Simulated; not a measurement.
Species: Og. Configuration: [Rn] 5f14 6d10 7s2 7p6 (a chosen configuration; the ground configuration is not known).

All-electron calculation, Dirac Kohn-Sham, PBE, spin-unpolarised, spherical densities, finite nucleus; Fermi nuclear charge, rms radius 6.14 fm (estimated from 0.836 A^(1/3) + 0.57 fm). Program: a radial shooting solver on a logarithmic mesh with Libxc functionals.

Energy parts (hartree):
part                        energy
total                  -54842.3629
kinetic                 83817.7340
electron-nucleus      -156970.6915
Hartree                 19096.1360
exchange-correlation     -785.5413

Orbitals (lengths in bohr, moments of r in powers of bohr):
orbital  occ.  eigenvalue (hartree)       <r>      <r^4>  small-component weight
1s1/2       2             -8141.926  0.008827  4.395e-08                2.36e-01
2s1/2       2             -1700.465   0.03613  5.037e-06                5.92e-02
2p1/2       2             -1668.028   0.02738  2.486e-06                6.05e-02
2p3/2       4             -1125.071   0.04195  9.223e-06                4.34e-02
3s1/2       2             -461.7756   0.09677  0.0001849                2.09e-02
3p1/2       2             -443.6588   0.08867  0.0001448                2.11e-02
3p3/2       4             -311.1359    0.1147  0.0003707                1.60e-02
3d3/2       4             -280.5377   0.09740  0.0002201                1.60e-02
3d5/2       6             -259.6026    0.1042  0.0002754                1.50e-02
4s1/2       2             -135.9150    0.2079   0.003454                8.25e-03
4p1/2       2             -126.5131    0.2025   0.003246                8.24e-03
4p3/2       4             -88.07724    0.2492   0.007202                6.28e-03
4d3/2       4             -73.00096    0.2400   0.006680                6.04e-03
4d5/2       6             -67.20099    0.2518   0.007999                5.67e-03
4f5/2       6             -47.50885    0.2306   0.006262                5.30e-03
4f7/2       8             -45.77320    0.2361   0.006805                5.15e-03
5s1/2       2             -37.53802    0.4077    0.04806                3.23e-03
5p1/2       2             -33.13260    0.4112    0.05090                3.14e-03
5p3/2       4             -21.69581    0.4998     0.1100                2.33e-03
5d3/2       4             -15.16299    0.5221     0.1379                2.08e-03
5d5/2       6             -13.61546    0.5467     0.1655                1.93e-03
5f5/2       6              -5.77365    0.6061     0.2850                1.51e-03
5f7/2       8              -5.41385    0.6202     0.3126                1.45e-03
6s1/2       2              -8.01658    0.8061     0.7221                1.06e-03
6p1/2       2              -6.28279    0.8451     0.8920                9.65e-04
6p3/2       4              -3.54908     1.056      2.190                6.41e-04
6d3/2       4              -1.43938     1.262      4.960                4.46e-04
6d5/2       6              -1.18405     1.344      6.473                3.95e-04
7s1/2       2              -0.99179     1.808      19.52                2.26e-04
7p1/2       2              -0.53766     2.090      37.71                1.66e-04
7p3/2       4              -0.20190     2.976      171.2                7.66e-05

The highest occupied level is 7p3/2 at -5.494 eV. The electron density at the nucleus is 6.103e+07 e/bohr^3. The density falls to 0.001 e/bohr^3 at r = 4.86 bohr.

The run behind this took 0.23 s on one thread (processor not recorded).
